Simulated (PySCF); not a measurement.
**Question.** What does the PBE0-D3(BJ)/def2-SVP structure of `C=C(O[SiH3])OC(F)F` look like in three dimensions?

**Answer.** 
```xyz
14
C3H6F2O2Si angstrom
C     -1.3013    1.4414    0.1530
C     -0.3285    0.5275    0.2158
O      0.9691    0.8128    0.2371
Si     2.2303   -0.3109    0.0602
O     -0.5190   -0.8289    0.2744
C     -1.6801   -1.3606   -0.2194
F     -1.4507   -2.6500   -0.4422
F     -2.6629   -1.2645    0.6881
H     -2.3489    1.1609    0.2389
H     -1.0264    2.4914    0.0716
H      2.2718   -1.2537    1.2102
H      3.4462    0.5421    0.0407
H      2.0884   -1.0498   -1.2259
H     -1.9983   -0.8512   -1.1465
```

Orientation and origin are arbitrary. Atoms count from 1 in this order. Of the pairs four or more bonds apart, C6···H9 is among the closest relative to their van der Waals radii: 2.65 Å, 91 % of the sum of Bondi's values. Si4 (oxygen-bound silicon) is distorted tetrahedral (angles from 103.3° to 111.1°). The C–O distances run from 1.329 Å (C2–O3, drawn single) to 1.371 Å (C2–O5, drawn single), a spread of 0.042 Å.

Bonds between heavy atoms (Å): C1=C2 1.336, C2–O3 1.329, O3–Si4 1.698, C2–O5 1.371, O5–C6 1.369, C6–F7 1.328, C6–F8 1.341.

Method used: PBE0-D3(BJ)/def2-SVP geometry optimisation, gas phase in PySCF.

Point group: C1 (no symmetry element, even within 0.4 Å). No frequency check. One conformer, not necessarily the lowest (C1–C2–O3–Si4 -169°, C1–C2–O5–C6 24°, C2–O5–C6–F7 160°).

Time and hardware: the PBE0-D3(BJ)/def2-SVP geometry optimisation behind this (14 atoms in its input) took 4.1 min on one thread of Intel Xeon at 2.5 GHz, with a peak memory of 0.58 GiB. The host was shared, so the time is rough.
